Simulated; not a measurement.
Initial-state core-level shifts of the californium ion Cf+ when its valence configuration changes from [Rn] 5f10 7s1. All-electron calculation, scalar-relativistic Kohn-Sham, PBE, spin-unpolarised, spherical densities, finite nucleus; Fermi nuclear charge, rms radius 5.84 fm (estimated from 0.836 A^(1/3) + 0.57 fm). Program: a radial shooting solver on a logarithmic mesh with Libxc functionals. Shifts are changes of the shell-averaged eigenvalues in eV (positive: less bound); the change of the density at the nucleus, which sets a Mossbauer isomer shift, is in e/bohr^3, on a base of 1.149e+07.

valence               2p       3p      5s      5d  density at nucleus
5f9.5 6d0.5 7s1   -2.617   -2.765  -2.722  -2.574                 +77
5f10 6d1          +0.910   +0.891  +0.903  +0.936                -272
5f9.5 6d0.5 7p1   -4.246   -4.385  -4.349  -4.207                -213
5f10 7p1          -1.658   -1.645  -1.654  -1.664                -276
5f9.5 7s1 7p0.5   -4.053   -4.184  -4.148  -4.019                 +94
5f9 7s2           -6.663   -6.951  -6.846  -6.555                +504
5f8.5 6d1.5 7p1   -9.685  -10.181  -9.987  -9.467                 -73
5f11              +5.490   +5.706  +5.694  +5.514                -370
5f10 6d0.5 7p0.5  -0.335   -0.340  -0.338  -0.326                -276

Time and hardware: 10 timed runs behind this took 0.19 to 0.22 s of wall time each (median 0.21 s), on one thread (processor not recorded).
